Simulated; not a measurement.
The numbers below are computed, except where a source is named.
Species: the protactinium ion Pa2+. Configuration: [Rn] 5f2 6d1 (the NIST ground configuration). Code: a radial shooting solver on a logarithmic mesh with Libxc functionals. Model: Dirac Kohn-Sham, PBEsol, spin-unpolarised, spherical densities, point nucleus; open shells are shared between the two j in proportion to 2j + 1.

X-ray form factor f0, the Fourier transform of the density (f0(0) = 89):

sin(theta)/lambda (1/angstrom),f0 (electrons)
0.05,87.882
0.1,84.876
0.15,80.755
0.2,76.255
0.25,71.855
0.3,67.779
0.4,60.732
0.5,54.837
0.6,49.724
0.8,41.325
1,34.931
1.25,28.772
1.5,23.911
2,17.445

Time and hardware: the run behind this took 0.35 s of wall time on one thread (processor not recorded).
